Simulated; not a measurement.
S (SMILES [S]), triplet.

Here is a job for the program.
Input:
```yaml
crystal:
  periodic: [false, false, false]
  atoms:
    - {symbol: S, position_ang: [0.00000000, 0.00000000, 0.00000000]}
basis:
  gaussian:
    orbitals: def2-TZVP
hamiltonian:
  xc: b3lyp
magnetization: {spin_polarized: true, initial_magnetization: 2}
```

Problem. What does this run give for the number of basis functions, total energy?

Solution. 
| Property | Result |
|---|---|
| number of basis functions | 37 |
| total energy | -398.1324 Eh |
